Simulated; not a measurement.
Starting geometry of a relaxation: [Cl5Si2]+ (intended: bonds 5 Cl–Si, 1 Si–Si), all coordinates scaled by 0.88.

```xyz
7

Cl     1.7835    -1.8128     0.1235
Si     1.1490    -0.2138     0.0093
Cl     2.2809     1.0840    -0.0415
Si    -0.9495     0.1669    -0.0233
Cl    -1.5232    -0.2935     1.5712
Cl    -1.1173     1.8880    -0.3298
Cl    -1.6233    -0.8189    -1.3094
```
Charge +1, spin multiplicity 1.

Question: Where does a relaxation with PBE0-D3(BJ)/def2-TZVP, restricted take it?

Answer: After 8 energy evaluations the energy has fallen by 139.5 kcal/mol and the intended bonds are there. The end point (C1): very flat minimum (lowest mode 2i cm⁻¹; its symmetry is not resolved).

Final geometry:
```xyz
7

Cl     1.9476    -2.0524     0.1261
Si     1.2512    -0.2125     0.0093
Cl     2.6079     1.2159    -0.0311
Si    -1.0926     0.2094    -0.0294
Cl    -1.6626    -0.3528     1.8043
Cl    -1.2801     2.1625    -0.3871
Cl    -1.7714    -0.9702    -1.4922
```

Bonds are judged by distance (1.2 times the sum of covalent radii, 1.32 for bridging hydrogen, 1.5 where pieces are held stiffly; atoms across a flat four-ring of two O, N, S or halogen bridges, and doubly bridged s-block atoms, are not joined).
